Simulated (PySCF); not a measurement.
A GIAO shielding run with PySCF 2.14.0 with density-fitted response routines (density fitting, non-relativistic, gas phase) on `C1[C@@H](C(C)=O)C[BH2-][N+]1(C)C`, C7H16BNO:

```
$ OMP_NUM_THREADS=1 python probes_run.py task.json out

{"job": {"kind": "nmr", "xc": "PBE0", "basis": "pcSseg-1"}, "charge": 0, "multiplicity": 1}
C      3.562811     0.053467    -0.227269
C      2.316437     0.017562     0.619998
O      2.317746    -0.443228     1.738225
C      1.063114     0.585754    -0.017068
C      0.500240    -0.351903    -1.128048
B     -1.055273    -0.625254    -0.718700
N     -1.335081     0.648063     0.291179
C     -2.448469     0.391530     1.210330
C     -1.605457     1.863021    -0.491373
C     -0.045970     0.759659     1.010946
H      3.358308    -0.291072    -1.251280
H      4.346534    -0.559081     0.234673
H      3.916253     1.095224    -0.300155
H      1.343486     1.557755    -0.458024
H      0.636688     0.112495    -2.117557
H      1.053594    -1.304135    -1.155621
H     -1.892689    -0.574271    -1.612107
H     -1.191758    -1.615594    -0.007759
H     -2.605177     1.250015     1.883281
H     -3.359779     0.210939     0.625588
H     -2.224321    -0.507144     1.796716
H     -1.655560     2.744778     0.167694
H     -0.813782     2.006190    -1.235860
H     -2.557322     1.740666    -1.021994
H      0.013728    -0.070140     1.728154
H      0.003313     1.706004     1.575135
```

Hardware: 1 thread of an Arm Neoverse N1, shared host. The job also computes population analyses, field gradients, ring-centre shieldings.

**Question.** How large is the calculation?

**Answer.** 78 electrons, 250 basis functions and 1282 auxiliary functions.

**Question.** How long does it take, and how much memory does it need?

**Answer.** 2.4 min of wall time, with 14 SCF cycles and 5 response iterations; peak memory 1.2 GiB. Times on a shared host scatter by some tens of per cent.

**Question.** And these other runs on the same molecule and hardware: GIAO shielding at HF/pcSseg-1?

**Answer.** HF/pcSseg-1: 250 functions, 61 s.
